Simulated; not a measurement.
`C[B]([GeH3])[AlH][F]` + `O[SiH2][AlH2]` → `O[SiH2][AlH][F]` + `C[B]([AlH2])[GeH3]`  (redistribution)

Gas-phase electronic energies from the program, PBE0-D4/def2-TZVP geometries. CCSD(T)/CBS is the MP2 limit (def2-TZVPP, def2-QZVPP) plus CCSD(T) − MP2 in def2-TZVPP, frozen cores. Functionals use def2-TZVPP. B3LYP here is the variant with VWN-RPA as its local correlation; programs differ in this. For Ge outer-core shells are correlated without core-valence functions, which leaves a few kJ/mol of doubt a bond. Scalar relativity is left out up to krypton. One conformer a species, not always the lowest.

| level | ΔE (kJ/mol) |
| --- | --- |
| PBE-D4 | -2.5 |
| B3LYP-D4 | -0.2 |
| SCS-MP2/def2-QZVPP | 1.7 |
| MP2/CBS(def2) | 1.1 |

Q: What does CCSD(T)/CBS give? (An estimate is asked.)

A: the program gave: +1.0 kJ/mol. The listed levels differ from it by -3.5, -1.2, 0.7, 0.1 kJ/mol.

Largest T1 diagnostic among the species: 0.013.

CCSD(T)/CBS has its own doubt, a few kJ/mol and more with outer-core shells, so smaller differences from it don't rank the levels.

Wall-clock times of runs on species here (8 to 12 atoms): PBE-D4/def2-TZVPP single point (4 runs), 1.7 to 3.9 s each; PBE0-D4/def2-TZVP vibrational analysis (3 runs), 61 s to 4.2 min each. They ran on 2 to 4 threads of various Arm Neoverse and Intel Xeon processors. The hosts were shared, and the program was a development build.
